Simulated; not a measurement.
# Four-centre ligand exchange

Start structure (GaH$_{5}$O, singlet), relaxed at PBE0-D4/def2-TZVP:

```
7
angstrom
Ga -0.6442 -0.5108 0.2039
O -1.1234 1.0843 -0.4550
H -0.7231 -1.6690 -0.8320
H -0.2648 -0.5881 1.7206
H 1.7920 0.1589 -0.6897
H 2.0573 -0.2706 -0.1357
H -1.0937 1.7953 0.1879
```

The step: GaH₃O ([OH][GaH2]) + H₂ → GaH₃ + H₂O (still joined by a long Ga–O bond); bonds formed: Ga1–H6, O2–H5; bonds broken: H5–H6; bonds weakened to dative contacts: Ga1–O2. Computed with an electronic-structure code (basis: def2-TZVPP and def2-QZVPP); correlated methods freeze the cores. Filled d shells of the heavier atoms are correlated. The def2 sets are not built for correlating such inner shells, so the correlated values are less sure here. Extrapolation: Hartree–Fock as exp(−7.88 √X), correlation as X^−2.97. Energies below are by CCSD(T) at an estimated basis limit (MP2 extrapolated from triple and quadruple zeta, plus CCSD(T) − MP2 in triple zeta).

(1) What are the electronic barrier and the energy of the step, from the start structure to the end structure? (Judge from chemistry; the value comes from the calculation.)

No T1 diagnostic of these runs exceeds 0.015.

Results:

(1) The calculation gives: Barrier 24.28 kcal/mol; step energy -0.46 kcal/mol (downhill); reverse barrier, their difference, 24.74 kcal/mol. Barrier and step energy count from the start structure, the reverse barrier from the end structure.

The saddle point: One imaginary mode of 1241i cm⁻¹.
```tsv
pair	start (Å)	saddle (Å)	end (Å)
Ga1–H6	2.73	1.83	1.58
O2–H5	3.07	1.31	0.96
Ga1–O2	1.79	1.97	2.20
H5–H6	0.75	0.99	2.71
```

Zero-point energy (harmonic, PBE0-D4): ZPE is 24.47 kcal/mol at the start and 25.77 kcal/mol at the saddle, so the barrier goes from 24.28 to 25.58 kcal/mol.

Labels in which every atom is bracketed show which atoms are joined, not bond orders.

For scale, one of the runs: CCSD(T)/def2-TZVPP, 149 basis functions, launched by `dft run in.yaml --threads 2 --pin off --events-out ev --progress --plain --max-ram 4352MiB`. Time: 25 s of wall clock on 2 CPU threads; the host was shared. Peak host memory: 0.98 GiB.
